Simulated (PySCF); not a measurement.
**Ionisation energy of Md⁷²⁺ by level of theory**

Md⁷²⁺ [Ar] 3d10 4s1 (2S) → Md⁷³⁺ [Ar] 3d10 (1S), as a difference of total energies. All numbers are calculated (PySCF 2.14, scalar relativity by spin-free X2C-1e, in an uncontracted even-tempered set (17 s from 13 bohr⁻², ratio 2.5; 14 p from 17 bohr⁻², ratio 2.5; 7 d from 30 bohr⁻², ratio 2.5; 4 f from 75 bohr⁻², ratio 2.7; 4 g from 110 bohr⁻², ratio 2.7)). Correlated levels: outer shells: [Ne] frozen; virtual orbitals above 40 to 60 times the deepest correlated orbital energy dropped. The calculations carry no spin-orbit coupling.

```
                method  ionisation energy (eV)
                   UHF                  6023.7
                   LDA                  6035.0
                   PBE                  6037.9
                  PBE0                  6034.5
                r2SCAN                  6028.1
             BHandHLYP                  6031.8
                revPBE                  6036.6
    MP2 (outer shells)                  6025.4
SCS-MP2 (outer shells)                  6025.0
```

Breit and QED terms and the two-electron picture change are absent.

For comparison: 6030 ± 70 eV (theoretical estimate listed by NIST; NIST Atomic Spectra Database, ionization energies).
